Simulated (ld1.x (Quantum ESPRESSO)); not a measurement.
# Dy (Z = 66): ultrasoft pseudisation with PBEsol, scalar-relativistic reference atom.

The input file (ld1.x (Quantum ESPRESSO) 7.5):

```
&input
   title='Dy', zed=66., rel=1, dft='PBESOL', iswitch=3,
   config='[Xe] 4f10 5d0 6s0 6p0',
   nld=4, rlderiv=2.85, eminld=-14.0, emaxld=5.0, deld=0.04
 /
 &inputp
   pseudotype=3, tm=.true., lloc=-2, rcloc=2.55,
   nlcc=.false.,
   file_pseudopw='Dy.UPF', file_wfcaegen='ae.wfc', file_wfcncgen='nc.wfc', file_beta='beta', file_chi='chi', file_wfcusgen='us.wfc'
 /
8
5S  1  0   2.00   0.00  2.10  2.40  0.0
6S  2  0   0.00   0.00  2.10  2.40  0.0
5P  2  1   6.00   0.00  2.40  2.60  0.0
6P  3  1   0.00   0.00  2.40  2.60  0.0
4D  3  2  10.00   0.00  0.90  1.05  0.0
5D  4  2   0.00   0.00  0.90  1.05  0.0
4F  4  3  10.00   0.00  1.05  1.35  0.0
4F  4  3   0.00  -0.50  1.05  1.35  0.0
 &test
   configts(1)='4d10 4f10 5s2 5p6 5d0 6s0 6p0'
 /
```

Command:

```bash
ld1.x < Dy.in > Dy.out
```

Resulting log (shortened: banner, matrices, multipoles, cross overlaps and the repeated all-electron block are left out):

```
[... start of the log left out ...]
       Warning: n=2, l=1 expected 0 nodes, found 1
       Setting wfc to zero for this iteration
       (This warning will only be printed once per wavefunction)

       Zero norm: self consistency problem; state:  4 (l=  1, j=0.0)
       Zero norm: self consistency problem; state:  1 (l=  2, j=0.0)
       Zero norm: self consistency problem; state:  3 (l=  0, j=0.0)
       Zero norm: self consistency problem; state:  4 (l=  1, j=0.0)
       Zero norm: self consistency problem; state:  1 (l=  2, j=0.0)

       Warning: n=4, l=3 expected 0 nodes, found 3
       Setting wfc to zero for this iteration
       (This warning will only be printed once per wavefunction)

       Zero norm: self consistency problem; state:  2 (l=  3, j=0.0)
       Zero norm: self consistency problem; state:  3 (l=  0, j=0.0)
       Zero norm: self consistency problem; state:  4 (l=  1, j=0.0)
       Zero norm: self consistency problem; state:  1 (l=  2, j=0.0)
       Zero norm: self consistency problem; state:  2 (l=  3, j=0.0)
       Zero norm: self consistency problem; state:  3 (l=  0, j=0.0)
       Zero norm: self consistency problem; state:  4 (l=  1, j=0.0)
       Zero norm: self consistency problem; state:  1 (l=  2, j=0.0)
       Zero norm: self consistency problem; state:  2 (l=  3, j=0.0)
       Zero norm: self consistency problem; state:  3 (l=  0, j=0.0)
       Zero norm: self consistency problem; state:  4 (l=  1, j=0.0)
       Zero norm: self consistency problem; state:  1 (l=  2, j=0.0)
       Zero norm: self consistency problem; state:  2 (l=  3, j=0.0)
       Zero norm: self consistency problem; state:  3 (l=  0, j=0.0)
       Zero norm: self consistency problem; state:  4 (l=  1, j=0.0)

 %%%%%%%%%%%%%%%%%%%%%%%%%%%%%%%%%%%%%%%%%%%%%%%%%%%%%%%%%%%%%%%%%%%%%%%%%%%%%%
     Error in routine run_pseudo (1):
     Errors in PS-KS equation
 %%%%%%%%%%%%%%%%%%%%%%%%%%%%%%%%%%%%%%%%%%%%%%%%%%%%%%%%%%%%%%%%%%%%%%%%%%%%%%

     stopping ...
```

The run stopped because the pseudo-atom solver did not find the valence states with the expected number of nodes, which is the usual sign of a ghost state.

The run took about 1.1 s on one core of a shared server CPU.
